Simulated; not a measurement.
Isomers of C₃H₈BN, relaxed with PBE0-D4/def2-TZVP; electronic energies, one conformer each and not always the lowest. Functionals use def2-TZVPP; CBS adds triple-zeta CCSD(T) − MP2 to the MP2 limit of def2-TZVPP and def2-QZVPP.

(1) Order them by energy at frozen-core CCSD(T)/CBS, lowest first. (Best estimate.)
A. `BN(C)C=C`
B. `BNC(=C)C`
C. `CCN1BC1`
D. `CN1CBC1`
E. `CC1(C)BN1`

(2) How do MP2/CBS(def2), B3LYP-D4, PBE0-D4, r2SCAN-D4 place them (kcal/mol, against `BNC(=C)C`)? (Best estimate.)

## Answers

(1) B (0.0 kcal/mol), A (8.3 kcal/mol), E (23.6 kcal/mol), C (29.1 kcal/mol), D (51.4 kcal/mol).

(2) Computed: 
| isomer | MP2/CBS(def2) | B3LYP-D4 | PBE0-D4 | r2SCAN-D4 |
| --- | --- | --- | --- | --- |
| `BN(C)C=C` | 8.5 | 8.3 | 8.9 | 9.1 |
| `CCN1BC1` | 27.4 | 30.2 | 26.0 | 28.2 |
| `CC1(C)BN1` | 21.6 | 26.0 | 21.1 | 23.0 |
| `CN1CBC1` | 50.9 | 53.3 | 47.9 | 51.1 |

B3LYP here is the variant with VWN-RPA as its local correlation; programs differ in this.

Wall times of runs on species here (13 atoms): PBE0-D4/def2-TZVPP single point (5 runs), 2.1 to 2.8 s each; PBE0-D4/def2-TZVP vibrational analysis (2 runs), 2.3 to 2.7 min each. They ran on 4 threads of Arm Neoverse V2 or Intel Xeon Platinum 8488C (where recorded). Some hosts were shared, and the program was a development build.
